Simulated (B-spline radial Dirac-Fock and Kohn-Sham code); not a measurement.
# Scattering functions of Es⁷²⁺

System: Es⁷²⁺ in the configuration 1s2 2s2 2p6 3s2 3p6 3d9.

Method: Dirac-Fock densities. Computed with an atomic code on a B-spline grid. f₀ is the Fourier transform of the spherical electron density, S the Waller-Hartree incoherent function, and s = sin θ/λ. The electron scattering factor follows from the Mott-Bethe formula f_e = 0.023934 Å⁻¹·(Z − f₀)/s².

| s (Å⁻¹) | f₀ | S | f_e (Å) |
| --- | --- | --- | --- |
| 0 | 27.000 | 0.000 | – |
| 0.05 | 26.994 | 0.005 | 689.359 |
| 0.1 | 26.975 | 0.021 | 172.384 |
| 0.15 | 26.944 | 0.048 | 76.648 |
| 0.2 | 26.901 | 0.085 | 43.140 |
| 0.25 | 26.845 | 0.133 | 27.631 |
| 0.3 | 26.778 | 0.191 | 19.206 |
| 0.35 | 26.698 | 0.260 | 14.126 |
| 0.4 | 26.607 | 0.338 | 10.829 |
| 0.45 | 26.504 | 0.427 | 8.569 |
| 0.5 | 26.389 | 0.525 | 6.951 |
| 0.6 | 26.126 | 0.749 | 4.845 |
| 0.7 | 25.820 | 1.009 | 3.574 |
| 0.8 | 25.473 | 1.302 | 2.750 |
| 0.9 | 25.088 | 1.625 | 2.184 |
| 1 | 24.666 | 1.976 | 1.779 |
| 1.1 | 24.212 | 2.352 | 1.479 |
| 1.2 | 23.728 | 2.750 | 1.251 |
| 1.4 | 22.682 | 3.599 | 0.932 |
| 1.6 | 21.555 | 4.499 | 0.724 |
| 1.8 | 20.374 | 5.428 | 0.581 |
| 2 | 19.163 | 6.366 | 0.478 |
| 2.5 | 16.160 | 8.653 | 0.317 |
| 3 | 13.416 | 10.739 | 0.228 |
| 3.5 | 11.105 | 12.568 | 0.172 |
| 4 | 9.284 | 14.150 | 0.134 |
| 5 | 6.931 | 16.706 | 0.088 |
| 6 | 5.707 | 18.655 | 0.062 |

f₀ starts at the number of electrons, 27, and has fallen to half at s ≈ 2.98 Å⁻¹. The sum of ⟨r²⟩ over the electrons is 0.3368 bohr². For an ion f_e diverges as s goes to zero, because of the net charge.
